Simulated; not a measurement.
Relaxed structures of C2HBO, singlet (PBE0-D4/def2-TZVP; forces vanish, vibrations not checked; lower isomers may exist, and structures with a doubtful reference or unclear bonds are left out; Å). Program: an electronic-structure code. Basis: def2-TZVPP. Cores are frozen in the correlated methods.

Task: Rank them by CCSD(T) energy, lowest first, and give each one's height above the lowest. Links in brackets join atoms within 1.22 times the sum of their covalent radii (1.1 for two metals). (Judge from chemistry; the value comes from the calculation.)
A.
C₂HBO ([CH][C][B][O])
```
5
angstrom
O 2.4995 -1.1042 1.5016
C 0.6727 0.1464 -0.0087
B 1.6787 -0.5429 0.8237
C -0.1455 0.7089 -0.6879
H -0.8701 1.2082 -1.2907
```
B.
C₂HBO ([O][C]1[B][CH]1)
```
5
angstrom
O -1.3215 -1.0191 0.5730
C -0.2428 -0.5786 0.4936
B 1.1439 -0.1372 0.5154
C 0.4592 0.5724 -0.4157
H -0.0389 1.1625 -1.1663
```
C.
C₂HBO ([BH][C][C][O])
```
5
angstrom
O -2.0233 -0.5941 0.1595
C -0.8777 -0.4941 0.2730
B 1.7249 -0.2666 0.5312
C 0.3953 -0.3830 0.3993
H 2.8862 -0.1650 0.6464
```

Result: Computed: A (0.00 kcal/mol), C (36.07 kcal/mol), B (73.47 kcal/mol). Heights count from the lowest.

No T1 diagnostic of these runs exceeds 0.022. The restricted Hartree–Fock reference is unstable towards an unrestricted one at one or more of these structures.

For scale, one of the runs: CCSD(T)/def2-TZVPP, 138 basis functions, launched by `dft run in.yaml --threads 2 --pin off --events-out ev --progress --plain --max-ram 4352MiB`. Hardware: 2 CPU threads of an Arm Neoverse V2, shared host. Wall time 12 s; peak host memory 0.79 GiB.
